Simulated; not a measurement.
Values are calculated unless marked as measured or tabulated.
Md2+, configuration [Rn] 5f13 (the NIST ground configuration).

Level of theory: scalar-relativistic Kohn-Sham, SCAN, spin-unpolarised, spherical densities, finite nucleus; meta-GGA in the generalised Kohn-Sham scheme; Fermi nuclear charge, rms radius 5.89 fm (estimated from 0.836 A^(1/3) + 0.57 fm) (a radial shooting solver on a logarithmic mesh with Libxc functionals).

Energy parts (hartree):
| part | energy |
|---|---|
| total | -35612.9540 |
| kinetic | 43760.0248 |
| electron-nucleus | -91841.3549 |
| Hartree | 13030.3642 |
| exchange-correlation | -561.9881 |

Orbitals (lengths in bohr, moments of r in powers of bohr):
orbital	occ.	eigenvalue (hartree)	<r^4>	<1/r>
1s	2	-5379.111	1.171e-07	146.7
2s	2	-1045.636	0.00001523	34.69
2p	6	-836.4078	0.00001547	27.27
3s	2	-272.6231	0.0005352	12.65
3p	6	-215.5843	0.0006937	10.61
3d	10	-172.9589	0.0005455	9.709
4s	2	-73.74871	0.01032	5.539
4p	6	-55.14746	0.01511	4.746
4d	10	-38.82521	0.01859	4.275
4f	14	-22.47433	0.01871	3.931
5s	2	-17.41057	0.1670	2.560
5p	6	-11.45221	0.2833	2.175
5d	10	-5.82569	0.5427	1.832
5f	13	-0.75063	4.555	1.251
6s	2	-2.80580	4.267	1.071
6p	6	-1.48795	11.98	0.8112

The highest occupied level is 5f at -20.426 eV. Summed over all electrons, <r^2> = 51.95 bohr^2, which gives a Langevin (diamagnetic) susceptibility term of -41.1 x 10^-6 cm^3/mol. The electron density at the nucleus is 1.495e+07 e/bohr^3 (large components only).

Timing: the run behind this took 0.22 s of wall time on one thread (processor not recorded).
